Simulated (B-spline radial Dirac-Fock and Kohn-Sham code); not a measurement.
# Bh⁵⁺: non-radiative channels of the 1s vacancy

System: bohrium as Bh⁵⁺ in the configuration [Rn] 5f14 6d2 (predicted ground configuration).

Level of theory: independent-particle rates on relativistic LDA orbitals of the hole state (multipoles up to L = 3, Coulomb Auger matrix elements, transition energies from Dirac-Fock); an atomic code on a B-spline grid. Kinetic energies are configuration averages from the vacuum level; the two-hole energies are estimated from single-hole states. The rates lack the Breit term, which in heavy atoms raises K-L1L1 and K-L1L2.

```
transition  kinetic energy (eV)  width (meV)  share (%)
    K-L1L1             100790.8          354       12.2
    K-L1L2             101831.3          649       22.4
    K-L1L3             110194.0          198        6.8
    K-L2L3             111156.9          399       13.8
    K-L3L3             119498.3         96.6        3.3
    K-L1M1             125822.5          149        5.1
    K-L1M2             126278.5          156        5.4
    K-L2M1             126848.6          109        3.8
    K-L2M3             129345.1         90.7        3.1
    K-L3M2             135609.8         71.2        2.5
```

The listed channels hold 78 % of the non-radiative rate. Summed by principal shells, of 2.90 eV in all: KLL 59.4 %, KLM 25.9 %, KLN 7.2 %, KMM 2.7 %, KLO 2.0 %, KMN 1.5 %.

Values without a named source are computed, but for edge energies of neutral atoms, which are taken from tables.
